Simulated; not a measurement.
Two isomers of CH7SSbSi: A = `C[SiH2][S][SbH2]`, B = `SC[SiH2][SbH2]`.

Calculated with an electronic-structure code (gas phase, PBE0-D4/def2-TZVP geometries, no zero-point term in ΔE). CCSD(T)/CBS is the MP2 limit (def2-TZVPP, def2-QZVPP) plus CCSD(T) − MP2 in def2-TZVPP, frozen cores. DFT in def2-TZVPP. B3LYP here is the variant with VWN-RPA as its local correlation; programs differ in this. Elements past krypton have def2 core potentials. For Sb outer-core shells are correlated without core-valence functions, which leaves a few kJ/mol of doubt a bond. Each species was taken in one conformer, which may not be the lowest.

(1) Which is lower in electronic energy at CCSD(T)/CBS, and by how much? (Estimate.)

(2) Give E(B) − E(A) in kJ/mol with B3LYP-D4, B3LYP, HF/def2-TZVPP, PBE-D4, CCSD(T)/def2-TZVPP, PBE0-D4, MP2/def2-TZVPP. (Estimate.)

Largest T1 diagnostic: 0.013.

Answers

(1) Computed: A, by 132.5 kJ/mol.

(2) The calculation gave: B3LYP-D4 132.9, B3LYP 132.0, HF/def2-TZVPP 139.6, PBE-D4 125.6, CCSD(T)/def2-TZVPP 127.7, PBE0-D4 128.4, MP2/def2-TZVPP 134.0. None reverses the order clearly.

In def2-TZVPP, CCSD(T) changes the Hartree–Fock value by −11.9 kJ/mol (the triples alone add −0.3 kJ/mol) and MP2 changes it by −5.5 kJ/mol.

Wall-clock times of runs on species here (11 atoms): PBE-D4/def2-TZVPP single point (2 runs), 2.9 to 3.1 s each; CCSD(T)/def2-TZVPP single point (2 runs), 2.4 to 4.2 min each. They ran on 4 threads of Arm Neoverse V1 or Intel Xeon Platinum 8259CL. The hosts were shared, so the times are rough. The program was a development build.
